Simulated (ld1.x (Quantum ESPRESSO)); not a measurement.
**lawrencium (Lr) TM: all-electron and pseudo phase curves**

* Element: Lr
* Generator: ld1.x (Quantum ESPRESSO) 7.5
* Type: norm-conserving Troullier–Martins (Kleinman–Bylander form)
* Functional: LDA (PZ)
* Relativity: scalar-relativistic
* Frozen core: [Rn]
* Valence charge: 17
* Reference configuration: 5f14 6d0.5 7s1.5 7p1
* Partial waves: 7s (bound): rc 2.85 bohr; 7p (bound): rc 4.20 bohr; 6d (bound): rc 3.65 bohr; 5f (bound): rc 1.20 bohr
* Local potential: all-electron potential smoothed inside 4.20 bohr (lloc = -1)
* Core correction: a·sin(br)/r model core inside 0.85 bohr

The phase is arctan(r·u′/u) with u = r·R(r), unwrapped; energies in Ry, scanned from -3 to 5 Ry. A pole is an energy at which the radial function vanishes at the test radius. The pseudo phase is shifted by a multiple of π to meet the all-electron one at the reference energy, and phase errors are pseudo minus all-electron; the curves can meet again beyond the range given. Levels narrower than the energy grid can be missing from the lists of poles. Where the grid stepped over a known ghost or core level, its pole and its step of π were put in at the level’s energy.

Question: For each channel, where are the poles, and over which energies does the pseudopotential scatter like the atom?

Answer:

```json
{"channel": "s", "radius (bohr)": "4.52", "reference energy (Ry)": "-0.49", "poles, all-electron": "-0.25, 2.35", "poles, pseudo": "-0.24, 2.60", "unbroken range about the reference energy with phases within 0.05 rad": "below 0.5", "phase error 1 Ry above the reference energy (rad)": "+0.041"}
{"channel": "p", "radius (bohr)": "4.52", "reference energy (Ry)": "-0.14", "poles, all-electron": "-2.37, 0.56, 3.52", "poles, pseudo": "0.54, 3.15", "unbroken range about the reference energy with phases within 0.05 rad": "-2.3 to 1.3", "phase error 1 Ry above the reference energy (rad)": "-0.013"}
{"channel": "d", "radius (bohr)": "4.52", "reference energy (Ry)": "-0.22", "poles, all-electron": "-0.10, 1.87", "poles, pseudo": "-0.09, 2.44", "unbroken range about the reference energy with phases within 0.05 rad": "below 0.3", "phase error 1 Ry above the reference energy (rad)": "+0.838"}
{"channel": "f", "radius (bohr)": "4.52", "reference energy (Ry)": "-1.03", "poles, all-electron": "1.39, 3.88", "poles, pseudo": "2.04", "unbroken range about the reference energy with phases within 0.05 rad": "below 0.1", "phase error 1 Ry above the reference energy (rad)": "+0.025"}
```

Phases in the f channel:

```
E (Ry)  all-electron  pseudo
 -3.00         1.448   1.448
 -2.52         1.438   1.438
 -2.04         1.425   1.425
 -1.56         1.407   1.407
 -1.08         1.376   1.378
 -0.60         1.337   1.342
 -0.12         1.242   1.260
  0.36         0.846   1.013
  0.84        -1.180  -0.555
  1.32        -1.547  -1.369
  1.80        -1.701  -1.528
  2.28        -2.097  -1.609
  2.76        -4.344  -1.685
  3.24        -4.611  -1.824
  3.72        -4.692  -2.719
  4.20        -4.748  -4.402
  4.68        -4.813  -4.590
```

Cost: the calculation behind this took 3.4 s (wall time) on one thread (processor not recorded).
